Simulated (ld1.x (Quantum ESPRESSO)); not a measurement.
Am (Z = 95): excitation energies, all-electron against PAW

ld1.x (Quantum ESPRESSO) 7.5 input, shortened:

```
&input
   title='Am', zed=95., rel=0, dft='PBE', iswitch=3,
   config='[Rn] 5f7 6d0 7s2 7p0'
 /
 &inputp
   pseudotype=3, lpaw=.true., tm=.true., lloc=-1, rcloc=2.70,
   nlcc=.true., new_core_ps=.true., rcore=1.70,
   which_augfun='GAUSS', rmatch_augfun=1.25
 /
8
6S  1  0   2.00   0.00  2.85  3.15  0.0
7S  2  0   2.00   0.00  2.85  3.15  0.0
6P  2  1   6.00   0.00  2.75  3.65  0.0
7P  3  1   0.00   0.00  2.75  3.65  0.0
6D  3  2   0.00   0.00  2.65  3.00  0.0
6D  3  2   0.00   2.15  2.65  3.00  0.0
5F  4  3   7.00   0.00  1.30  1.75  0.0
5F  4  3   0.00  -0.35  1.30  1.75  0.0
 &test
   configts(1)='5f7 6s2 6p6 6d0 7s2 7p0'
 /
```

Energies are relative to the spin-unpolarised reference configuration 5f7 6s2 6p6 6d0 7s2 7p0; without spin polarisation the order of configurations can differ from experiment. Not all tests gave a result: test run stopped at test 5 of 7 (negative rho), 1 before it not solved. Left out of the table: 5f6 6s2 6p6 6d0 7s0 7p0 (solver errors, printed error -1516 eV).

Its overlap operator is not positive definite in a basis up to 400 Ry (lowest eigenvalue p -0.58, d -0.21), so the file is unfit for use: the generalised eigenproblem breaks down once the basis is large enough, and its test numbers describe a broken file.

```json
{"valence configuration": "5f7 6s2 6p6 6d0 7s1 7p0", "charge": "+1", "ΔE all-electron (eV)": "5.373", "error AE − PS (meV)": "-0.7"}
{"valence configuration": "5f7 6s2 6p6 6d0 7s0 7p0", "charge": "+2", "ΔE all-electron (eV)": "15.375", "error AE − PS (meV)": "-37"}
{"valence configuration": "5f7 6s2 6p6 6d0 7s1.5 7p0", "charge": "+0.5", "ΔE all-electron (eV)": "2.141", "error AE − PS (meV)": "0.0"}
```

Levels in the configuration 5f7 6s2 6p6 6d0 7s1.5 7p0:

```csv
level,all-electron (eV),pseudo (eV)
5f,-11.969,-11.885
6s,-38.500,-38.448
6p,-24.082,-24.038
7s,-5.352,-5.352
```

The ghost test of this file was not conclusive.

Timing: the calculation behind this took 2.3 s of wall time on one thread (processor not recorded).
